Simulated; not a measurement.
BeC4, relaxed as a singlet with RKS PBE0-D4/def2-TZVP, starting from the GFN1-xTB geometry. Force threshold 0.02 eV/Å.

The restricted singlet is unstable towards broken spin symmetry in Hartree–Fock (as tested in another run); at PBE0-D4/def2-TZVP this wasn't settled. Another isomer (singlet) lies 1.23 eV lower at PBE0-D4/def2-TZVP; other spin states weren't run for this one.

Start:

```xyz
5

Be   -1.7724    0.2637   -2.1296
C     0.0170   -0.0021    0.0210
C    -0.7728    0.1149   -0.9278
C     1.6552   -0.2470    1.9880
C     0.8730   -0.1295    1.0483
```

Problem. Estimate the energy that the relaxation releases and the steps that it takes.

Solution. 4.0 kcal/mol, in 5 steps; 4.8 s on 4 threads of Arm Neoverse V1 on a shared host. No frequencies were taken in this run, so the end may be a saddle point.

Problem. Does the start keep its bonding and symmetry?

Solution. By distances, no bond broke or formed. The bond that changes most is Be1–C3, from 1.57 to 1.50 Å (atoms count from 1). Point group C∞v at the start, C∞v at the end, both within 0.05 Å.

Problem. Predict the relaxed structure.

Solution. 
Cartesian coordinates in Å:
```
Be -1.738 0.259 -2.088
C 0.017 -0.003 0.020
C -0.785 0.117 -0.943
C 1.656 -0.247 1.990
C 0.850 -0.126 1.021
```
Bond lengths: 3 × C–C 1.26 to 1.31 Å; 1 × Be–C 1.50 Å.
